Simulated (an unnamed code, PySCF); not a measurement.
Reaction (SMILES): C=C=C=O + 2 C (CH4) → 2 C=C (C2H4) [ethene] + C=O (CH2O) [formaldehyde]
Structures are relaxed separately at B3LYP-D3(BJ)/def2-TZVP in the unnamed code. Unstable Hartree-Fock reference: C=C=C=O.

Property: bond separation energy (enthalpy at 298 K, with B3LYP-D3(BJ) rigid-rotor harmonic-oscillator terms from PySCF), in kJ/mol. Cores are frozen in the correlated levels unless marked. Spin-orbit coupling is left out. No relativistic terms. CBS marks a two-point X^-3 extrapolation of the correlation energy; Hartree-Fock from the larger set. The bracket is a focal-point correction in the basis named.

| level | program | bond separation energy (kJ/mol) |
|---|---|---|
| PBE/def2-TZVPD | unnamed code | [?] |
| revPBE-D4/def2-TZVPD | unnamed code + dftd4 | [?] |
| B3LYP-D4/def2-TZVPD | unnamed code + dftd4 | 33.2 |
| B2GP-PLYP-D4/def2-TZVPD | unnamed code + dftd4 | [?] |
| RPA@PBE/cc-pVTZ | unnamed code | 13.9 |
| SCS-MP2/aug-cc-pVTZ | unnamed code | 17.7 |
| CCSD/cc-pwCVTZ | unnamed code | [?] |
| RI-MP2/CBS(aug-cc-pVTZ,aug-cc-pVQZ)+[CCSD(T)-MP2]/aug-cc-pVTZ | unnamed code | 10.5 |

**Question.** Fill in the missing entries.

**Answer.** 
- PBE/def2-TZVPD, bond separation energy (kJ/mol): 54.3
- revPBE-D4/def2-TZVPD, bond separation energy (kJ/mol): 50.9
- B2GP-PLYP-D4/def2-TZVPD, bond separation energy (kJ/mol): 27.2
- CCSD/cc-pwCVTZ, bond separation energy (kJ/mol): 3.1
